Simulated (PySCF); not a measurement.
Telling isomers of C₆H₈O₃ apart by NMR

How the numbers were obtained: σ from GIAO-PBE0/pcSseg-1, geometry from GFN2-xTB, in PySCF (one averaged value for each set of equivalent atoms, one conformer, no solvent, no relativistic terms).

Referencing at the same level of theory: ¹H and ¹³C against TMS. Where no couplings were computed, multiplicities follow the n + 1 count of equivalent neighbours, and m marks all less simple cases (inequivalent or close neighbours, rings, F or P nearby). Acid and N–H amide carbonyl carbons lie up to 10 ppm further downfield in solution (hydrogen bonding). Shifts are as computed. Against solution values, carbons near 30 ppm lie about +3 ppm off and those near 130 ppm about +5 ppm. Of 1211 compounds with measured shifts, 218 miss one by over three times the rms of a fit or turn the order of signals round; such compounds aren't used in these exercises. OH and NH positions are gas-phase values without hydrogen bonding to other molecules.

(1) Tabulate the signals of `C=CO/C=C\C(=O)OC`, `C=C[C@@H]1OC[C@@H]1C(=O)O` and their relative energies.

(2) What is the quickest way to tell C=CO/C=C\C(=O)OC from C=C[C@@H]1OC[C@@H]1C(=O)O?

## Answers

(1) 
| SMILES | carbon types | δC | δH | E rel. (kcal/mol) |
| --- | --- | --- | --- | --- |
| C=CO/C=C\C(=O)OC | 1×C 3×CH 1×CH2 1×CH3 | 170.3, 161.5, 157.6, 103.7, 101.9, 52.9 | 6.64 (d, 1H), 6.57 (m, 1H), 5.31 (m, 1H), 5.13 (d, 1H), 4.73 (m, 1H), 3.84 (s, 3H) | 4.9 |
| C=C[C@@H]1OC[C@@H]1C(=O)O | 1×C 3×CH 2×CH2 | 175.1, 141.9, 124.9, 83.3, 70.0, 43.9 | 6.16 (m, 1H), 6.11 (br s, 1H), 6.00 (m, 1H), 5.81 (m, 1H), 5.55 (m, 1H), 5.17 (m, 1H), 4.78 (m, 1H), 3.84 (m, 1H) | 0.0 |

Energies are electronic energies at PBE0/pcSseg-1 on these geometries, without zero-point or thermal terms, each for the one conformer computed, which needn't be the lowest.

(2) Both give the same number of carbon signals, but DEPT or the intensities differ. The first has a methyl carbon bonded to O (CH3) at 52.9 ppm, the second an sp3 CH α to a carbonyl at 43.9 ppm. Their most deshielded carbons lie at 170.3 and 175.1 ppm. In the proton spectra the most deshielded non-exchanging signals are 6.64 (d, 1H) and 6.16 (m, 1H).

Of two timed runs behind this (PBE0/pcSseg-1 NMR shielding; inputs of 17 atoms), the shorter took 24 s of wall time and the longer 93 s, on one thread of Intel Xeon at 2.5 GHz (where recorded). Some hosts were shared with other jobs, which can slow a run.
